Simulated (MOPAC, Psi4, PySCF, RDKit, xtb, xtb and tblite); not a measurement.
Two geometries of SMILES CCOCC, relaxed at GFN2-xTB with one dihedral held; other torsions can differ between them too.

Structure A

```
15

C      0.3666     0.8406     1.4084
C     -0.7883     0.1591     0.6877
O     -0.2626    -0.7192    -0.2880
C     -1.0493    -1.8507    -0.5681
C     -2.3468    -1.5337    -1.3108
H      0.9856     0.0977     1.9041
H      0.9810     1.3773     0.6911
H     -0.0155     1.5402     2.1468
H     -1.4338     0.9122     0.2121
H     -1.3950    -0.4050     1.4114
H     -0.4118    -2.4846    -1.1902
H     -1.2804    -2.3910     0.3641
H     -3.0184    -0.9501    -0.6853
H     -2.1278    -0.9663    -2.2119
H     -2.8451    -2.4588    -1.5875
```

Structure B

```
15

C      0.4089     0.8823     1.3995
C     -0.7717     0.1565     0.7557
O     -0.3642    -0.7294    -0.2676
C     -0.0785    -2.0485     0.1449
C     -1.3299    -2.9076     0.3232
H      1.0715     0.1765     1.8960
H      0.9758     1.4095     0.6371
H      0.0476     1.5972     2.1339
H     -1.4256     0.8862     0.2679
H     -1.3537    -0.3693     1.5219
H      0.5402    -2.4661    -0.6545
H      0.5103    -2.0472     1.0725
H     -1.9544    -2.5288     1.1292
H     -1.9118    -2.9051    -0.5947
H     -1.0419    -3.9285     0.5593
```

### Question
Which is lower in energy at the level PBE0-D3(BJ)/def2-TZVP // GFN2-xTB run with Psi4, and by how much?

### Answer
A is lower, by 3.33 kJ/mol (dihedral C1–C2–O3–C4: 150° in A, 90° in B).

E(B) − E(A) in kJ/mol at the other levels, on the same two geometries: GFN2-xTB (xtb and tblite) 0.22; MMFF94 // GFN2-xTB (RDKit) 2.71; PBE0/def2-TZVP // GFN2-xTB (Psi4) 3.79; PBE/def2-TZVP // GFN2-xTB (Psi4) 3.69; PBE-D3(BJ)/def2-TZVP // GFN2-xTB (Psi4) 3.19; UFF // GFN2-xTB (RDKit) 2.60; PM6, restricted, heats of formation // GFN2-xTB (MOPAC) -6.20; PM7, restricted, heats of formation // GFN2-xTB (MOPAC) -4.43; GFN1-xTB // GFN2-xTB (xtb) -1.52; restricted B3LYP/6-31G*, spherical d // GFN2-xTB (PySCF) 2.99; restricted B3LYP/6-311+G**, spherical d, density fitting // GFN2-xTB (PySCF) 3.82; restricted Hartree-Fock/6-31G*, spherical d // GFN2-xTB (PySCF) 3.68; restricted BP86/6-31G*, spherical d // GFN2-xTB (PySCF) 2.77.
